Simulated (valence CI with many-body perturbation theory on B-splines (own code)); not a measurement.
# Energy levels of Ac⁶⁺

Calculated by configuration interaction combined with many-body perturbation theory (CI+MBPT): five valence electrons over a frozen Dirac-Fock core [Xe] 4f14 5d10, a basis of 11 s, 11 p, 10 d, 8 f, 5 g, 2 h functions for each j, with the one-electron correlation potential Σ1, the two-electron term Σ2, the three-electron term Σ3, Breit, model QED; selected CI, second order for the rest, scaled by the run's own slope (own B-spline code, finite nucleus).

Against measured spectra of neutral and singly charged lanthanides and actinides this method errs by a few hundred cm⁻¹ within a configuration and by up to about 5,000 between configurations. No measured spectrum was set against this ion. As an estimate, levels hold to about 250 cm⁻¹ or 0.2 % of their energy and the worst to 1 %, as in measured heavy ions of charge 2 to 7; those with d or f electrons hold less well. Among the levels kept, up to 2300 cm⁻¹ of a level comes from second order outside the variational space, and about a tenth of that is noise between levels of different J, which matters for small intervals.

Levels 46 to 90 of 180, with energies above the lowest level, (6s^2 6p1/2^2 6p3/2) J=3/2. "Leading %" is the weight of the configuration and term that name the level; weights of strongly mixed levels are sums over their largest components and can fall short. In the jj column 3d3/2^4 stands for four electrons in 3d with j = 3/2.

```csv
No.,Configuration,Term,J,E (cm⁻¹),Leading %,g,Leading jj
46,6s2.6p2.6d,4D,3/2,266570,21,1.207,6s^2 6p1/2 6p3/2 6d5/2 (42 %)
47,5f.6s2.6p2,2G°,9/2,269310,47,1.043,5f5/2 6s^2 6p3/2^2 (92 %)
48,5f.6s2.6p2,2P°,1/2,270790,54,0.370,5f5/2 6s^2 6p3/2^2 (91 %)
49,6s2.6p2.6d,2F,7/2,270960,42,1.076,6s^2 6p1/2 6p3/2 6d5/2 (78 %)
50,6s2.6p2.6d,2S,1/2,271350,36,1.872,6s^2 6p1/2 6p3/2 6d5/2 (44 %)
51,6s2.6p2.6d,2F,5/2,271910,26,1.139,6s^2 6p1/2 6p3/2 6d5/2 (42 %)
52,5f.6s2.6p2,2P°,3/2,274680,51,1.172,5f7/2 6s^2 6p3/2^2 (77 %)
53,5f.6s2.6p2,2D°,5/2,276310,54,1.114,5f7/2 6s^2 6p3/2^2 (78 %)
54,6s2.6p2.6d,2D,3/2,276720,37,1.069,6s^2 6p1/2 6p3/2 6d5/2 (69 %)
55,5f.6s2.6p2,2F°,7/2,279020,55,1.067,5f7/2 6s^2 6p3/2^2 (64 %)
56,6s.6p4,2D,5/2,280090,36,1.257,6s^2 6p1/2 6p3/2 6d5/2 (44 %)
57,6s2.6p2.7p,4D°,1/2,285280,41,0.670,6s^2 6p1/2^2 7p1/2 (96 %)
58,5f.6s2.6p2,2F°,7/2,287650,74,1.143,5f7/2 6s^2 6p3/2^2 (92 %)
59,5f.6s2.6p2,2F°,5/2,288780,83,0.876,5f5/2 6s^2 6p3/2^2 (79 %)
60,6s.6p4,2P,3/2,290520,40,1.166,6s 6p1/2 6p3/2^3 (58 %)
61,6s.6p4,2P,1/2,292740,26,1.284,6s 6p1/2 6p3/2^3 (41 %)
62,6s2.6p2.7s,4P,3/2,296880,81,1.659,6s^2 6p1/2 6p3/2 7s (90 %)
63,6s2.6p2.7s,2P,1/2,303160,56,1.208,6s^2 6p1/2 6p3/2 7s (78 %)
64,6s2.6p2.7s,2D,5/2,303170,55,1.359,6s^2 6p1/2 6p3/2 7s (94 %)
65,6s2.6p2.7s,2D,3/2,307520,54,1.019,6s^2 6p1/2 6p3/2 7s (91 %)
66,6s2.6p2.7p,2P°,3/2,309470,26,1.338,6s^2 6p1/2^2 7p3/2 (95 %)
67,5f.6s.6p3,6F,7/2,316860,36,1.237,5f5/2 6s 6p1/2^2 6p3/2 (70 %)
68,5f.6s.6p3,6F,9/2,317990,38,1.296,5f5/2 6s 6p1/2^2 6p3/2 (38 %)
69,5f.6s.6p3,6F,5/2,318080,42,1.154,5f5/2 6s 6p1/2^2 6p3/2 (78 %)
70,6s2.6p2.6d,2F,7/2,318230,41,1.271,6s^2 6p3/2^2 6d5/2 (84 %)
71,5f.6s.6p3,6F,3/2,319640,47,1.031,5f5/2 6s 6p1/2^2 6p3/2 (74 %)
72,6s2.6p2.6d,2P,1/2,319760,52,1.015,6s^2 6p3/2^2 6d5/2 (69 %)
73,6s2.6p2.6d,4F,9/2,320710,46,1.244,6s^2 6p3/2^2 6d5/2 (80 %)
74,5f.6s.6p3,6F,1/2,320770,52,-0.118,5f5/2 6s 6p1/2^2 6p3/2 (73 %)
75,5f.6s.6p3,6F,11/2,322400,51,1.346,5f7/2 6s 6p1/2^2 6p3/2 (84 %)
76,6s2.6p2.6d,2D,5/2,323440,21,1.201,6s^2 6p3/2^2 6d3/2 (71 %)
77,6s2.6p2.6d,2D,3/2,324120,25,1.163,6s^2 6p3/2^2 6d3/2 (71 %)
78,6s2.6p2.6d,4P,1/2,324450,36,1.644,6s^2 6p3/2^2 6d3/2 (71 %)
79,6s2.6p2.6d,2F,7/2,326490,58,1.084,6s^2 6p3/2^2 6d3/2 (84 %)
80,5f2.6s2.6p,4I°,9/2,328180,61,0.806,5f5/2^2 6s^2 6p1/2 (95 %)
81,5f.6s.6p3,4F,7/2,329080,33,1.234,5f7/2 6s 6p1/2^2 6p3/2 (79 %)
82,5f.6s.6p3,4F,5/2,329530,28,0.941,5f7/2 6s 6p1/2^2 6p3/2 (54 %)
83,5f2.6s2.6p,4G°,5/2,335370,70,0.668,5f5/2^2 6s^2 6p1/2 (73 %)
84,5f2.6s2.6p,4I°,11/2,335720,56,1.005,5f5/2 5f7/2 6s^2 6p1/2 (95 %)
85,5f2.6s2.6p,2G°,9/2,336670,29,1.036,5f5/2 5f7/2 6s^2 6p1/2 (95 %)
86,5f2.6s2.6p,4G°,7/2,337120,37,0.979,5f5/2 5f7/2 6s^2 6p1/2 (93 %)
87,6s2.6p2.6d,2P,3/2,337600,32,1.052,6s^2 6p3/2^2 6d3/2 (45 %)
88,5f.6s.6p3,4F,9/2,337640,40,1.193,5f7/2 6s 6p1/2^2 6p3/2 (45 %)
89,5f2.6s2.6p,2D°,5/2,340480,31,1.139,5f5/2 5f7/2 6s^2 6p1/2 (79 %)
90,6s2.6p2.6d,2D,5/2,340540,74,1.209,6s^2 6p3/2^2 6d5/2 (88 %)
```

Where two levels of one J and parity lie close, their mixing, g and order are uncertain.

Run time: the run behind this took 15 min on one thread of Intel Xeon at 2.3 GHz. The host was shared with other jobs, which can slow a run.
